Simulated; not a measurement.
C$_{2}$H$_{6}$F$_{2}$Si (`CC(F)[SiH2]F`), relaxed with RKS PBE-D4/def2-SVP from a rough embedded geometry. The force threshold is 0.03 eV/Å; the program also tests the step.

Charge 0, multiplicity 1.

Start:

```xyz
11

C    -1.283    0.076    0.604
C    -0.360   -0.120   -0.537
F    -0.555   -1.375   -0.980
Si    1.486    0.093   -0.303
F     1.941   -0.728    1.022
H    -1.016   -0.667    1.466
H    -2.304   -0.133    0.361
H    -1.169    1.049    1.054
H    -0.714    0.521   -1.332
H     2.261   -0.266   -1.425
H     1.714    1.551    0.069
```

Question: How much energy does the relaxation release, and in how many steps? (An estimate is asked.)

Answer: Computed: 43.23 kJ/mol, in 4 steps.

Question: Which bonds change most? (An estimate is asked.)

Answer: Computed: Si4–H10 from 1.410 to 1.499 Å; C2–F3 from 1.346 to 1.408 Å; C1–H6 from 1.169 to 1.108 Å; C1–C2 from 1.480 to 1.521 Å.

Question: Give the relaxed structure. (Estimate.)

Answer: Computed: 
```xyz
11

C    -1.267    0.049    0.659
C    -0.389   -0.128   -0.570
F    -0.545   -1.433   -1.077
Si    1.472    0.137   -0.251
F     1.911   -0.763    1.052
H    -0.944   -0.626    1.476
H    -2.326   -0.174    0.417
H    -1.209    1.094    1.030
H    -0.709    0.582   -1.372
H     2.268   -0.317   -1.437
H     1.737    1.581    0.074
```
